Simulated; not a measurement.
Results of a calculation; reference values are marked as such.
Ionisation of No+, [Rn] 5f14 7s1, to No2+, [Rn] 5f14, under several functionals. Scalar-relativistic Kohn-Sham, spin-polarised, spherical densities, finite nucleus; open shells are filled with parallel spins first (spin-orbit coupling, left out, can overturn this in heavy ions); a radial shooting solver on a logarithmic mesh with Libxc functionals.

functional	E(No+) (hartree)	Exc (hartree)	IE (eV)	-e(HOMO) (eV)	<r> HOMO (bohr)	IE error (eV)
r2SCAN	-36545.8585	-571.5126	12.777	10.226	3.430	-0.153
revPBE	-36542.0945	-572.1303	12.946	10.000	3.412	+0.016
exchange-only PBE	-36534.8662	-564.7958	12.723	9.694	3.472	-0.207
exchange-only LDA	-36512.9563	-543.0724	12.559	9.679	3.436	-0.371
LDA (Slater exchange, VWN5 correlation)	-36524.0499	-554.2647	13.353	10.393	3.360	+0.423

NIST Atomic Spectra Database: 12.93 eV (theoretical). Closest: revPBE. The Delta-SCF values span 0.79 eV, the total energies 32.90 hartree. The highest occupied level is 7s.

Run times: 10 timed runs behind this took 0.37 to 0.46 s of wall time each (median 0.4 s), on one thread of Intel Xeon Platinum 8488C. The hosts were shared, so the times are rough.
